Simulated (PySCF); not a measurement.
The PySCF input:
```python
from pyscf import gto, scf, dft

mol = gto.M(
    atom='''
O     0.564548    1.247405   -0.969958
Ge    0.044223    0.168862    0.338301
O    -1.600919    0.946902    0.729303
O    -0.550881   -1.384836   -0.717281
O     1.527727   -1.386807   -0.258895
H    -0.019697    2.000528   -1.051984
H    -2.181176    0.525668    1.358975
H    -0.568510   -2.238414   -0.285198
H     2.435896   -0.444473   -2.820482
''',
    basis='sto-3g',
    charge=0,
    spin=2,
    verbose=5,
)

mf = dft.UKS(mol)
mf.xc = 'b3lyp'
mf.kernel()
mo_i, mo_e, stable_i, stable_e = mf.stability(internal=True, external=False, return_status=True, nroots=6, tol=1e-6)
print('internally stable:', stable_i, ' externally stable:', stable_e)
if not stable_i:
    umf = mf.copy()
    umf.scf_summary = {}
    umf.kernel(umf.make_rdm1(mo_i, mf.mo_occ))
```

What does this run give for the total energy, dipole moment, HOMO energy, <S^2>, Mulliken (on the basis functions themselves) charges in atom order?


```yaml
total_energy: -2351.8159 Eh
dipole_moment: 2.94 D
HOMO energy: -2.43 eV
"<S^2>": 2.641
Mulliken (on the basis functions themselves) charges in atom order: O1 -0.38, Ge2 0.62, O3 -0.36, O4 -0.35, O5 -0.09, H6 0.20, H7 0.19, H8 0.18, H9 0.00
```

These values belong to the state on which the SCF converged, which isn't shown to be the lowest.
